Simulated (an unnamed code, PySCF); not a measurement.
Ga(H)2(OH)(PH3) (GaH6OP), SMILES P.[OH][GaH2] (of its parts, which are bonded in the computed structure), neutral, multiplicity 1. Atoms are numbered in the order given.

```xyz
9

Ga    -0.7657    -0.0223     0.5905
H     -0.2038    -0.9619     1.7238
H     -2.1380    -0.1742    -0.1524
O     -0.0832     1.6657     0.4807
H      0.6100     1.8403     1.1293
P      0.8421    -0.6589    -1.4751
H      2.2067    -0.3400    -1.2474
H      0.6215     0.2353    -2.5538
H      1.0512    -1.8400    -2.2420
```
Charge 0, spin multiplicity 1.

Geometry optimised at B3LYP-D3(BJ)/def2-SVP. The structure was generated by enumeration; whether it is a known compound was not checked.

Two levels are set side by side: PBE-D3(BJ)/def2-SVP (unnamed code) and B3LYP-D3(BJ)/def2-SVP (unnamed code). Each level has its own optimised geometry; the coordinates shown are those of the second. Frequencies come from the Hessian of PySCF at each geometry. Differences are taken from unrounded values.

| quantity | B3LYP-D3(BJ) | PBE-D3(BJ) | PBE-D3(BJ) minus B3LYP-D3(BJ) |
|---|---|---|---|
| mean bond length (Å) | 1.611 | 1.614 | 0.003 |
| bond Ga1–O4 (Å) | 1.824 | 1.842 | 0.018 |
| bond Ga1–P6 (Å) | 2.694 | 2.641 | -0.053 |
| bond Ga1–H2 (Å) | 1.576 | 1.583 | 0.007 |
| bond Ga1–H3 (Å) | 1.568 | 1.575 | 0.007 |
| bond O4–H5 (Å) | 0.965 | 0.974 | 0.009 |
| bond P6–H7 (Å) | 1.420 | 1.430 | 0.011 |
| bond P6–H8 (Å) | 1.418 | 1.429 | 0.010 |
| bond P6–H9 (Å) | 1.424 | 1.438 | 0.015 |
| highest harmonic wavenumber (cm⁻¹) | 3848 | 3735 | -113 |
| mean harmonic wavenumber (cm⁻¹) | 1108 | 1082 | -26 |
| zero-point energy (kcal/mol) | 33.26 | 32.50 | -0.77 |
